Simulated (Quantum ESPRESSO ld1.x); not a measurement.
Question: The mean radii <r> (bohr) of the occupied orbitals of an atom or ion are listed with their occupations. Method: scalar-relativistic Kohn-Sham, LDA (Slater exchange, VWN5 correlation), spin-polarised, spherical densities, point nucleus; computed with ld1.x of Quantum ESPRESSO 7.5.

| orbital | occ. | <r> |
|---|---|---|
| 1s up | 1 | 0.01299 |
| 1s down | 1 | 0.01299 |
| 2s up | 1 | 0.05434 |
| 2s down | 1 | 0.05431 |
| 2p up | 3 | 0.05105 |
| 2p down | 3 | 0.05101 |
| 3s up | 1 | 0.1361 |
| 3s down | 1 | 0.1362 |
| 3p up | 3 | 0.1393 |
| 3p down | 3 | 0.1395 |
| 3d up | 5 | 0.1254 |
| 3d down | 1 | 0.1256 |

Name the element and its charge. Open shells, if any, are filled with parallel spins first.

Answer: Z = 95, americium, charge +71: Am71+ in [Ar] 3d6. The 1s radius gives Z: for a bare nucleus <r> = (2 gamma + 1)/(2Z) with gamma = sqrt(1 - (Z/c)^2), 0.01285 bohr for Z = 95, and screening makes it slightly larger (0.01299 here). The occupations add up to 24, and the charge is Z minus that.

Cost: the run behind this needed 0.99 s of wall time on one thread (processor not recorded).
